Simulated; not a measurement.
Species: Am65+. Configuration: [Ar] 3d10 4s2 (the NIST ground configuration).

All-electron calculation, Dirac Kohn-Sham, LDA (Slater exchange, Perdew-Wang correlation), spin-unpolarised, spherical densities, finite nucleus; Fermi nuclear charge, rms radius 5.9048 fm. Program: a radial shooting solver on a logarithmic mesh with Libxc functionals.

Energy parts (eV):
part                       energy
total                  -727107.16
kinetic                 925631.88
electron-nucleus      -1754808.08
Hartree                 111002.68
exchange-correlation     -8933.64

Orbitals (lengths in bohr, moments of r in powers of bohr):
orbital  occ.  eigenvalue (eV)  <1/r>  small-component weight
1s1/2       2        -129199.8  129.7                1.37e-01
2s1/2       2        -27758.49  33.12                3.27e-02
2p1/2       2        -26999.32  33.13                3.29e-02
2p3/2       4        -22485.62  23.71                2.75e-02
3s1/2       2        -9926.441  12.26                1.17e-02
3p1/2       2        -9586.758  12.18                1.16e-02
3p3/2       4        -8489.600  9.686                1.01e-02
3d3/2       4        -7966.697  9.563                9.96e-03
3d5/2       6        -7743.441  9.076                9.59e-03
4s1/2       2        -4941.534  5.980                5.47e-03

The highest occupied level is 4s1/2 at -4941.5 eV. Summed over all electrons, <r^2> = 0.5670 bohr^2, which gives a Langevin (diamagnetic) susceptibility term of -0.449 x 10^-6 cm^3/mol. The density falls to 0.001 e/bohr^3 at r = 0.67 bohr.

The run behind this needed 0.05 s (wall time) on one thread (processor not recorded).
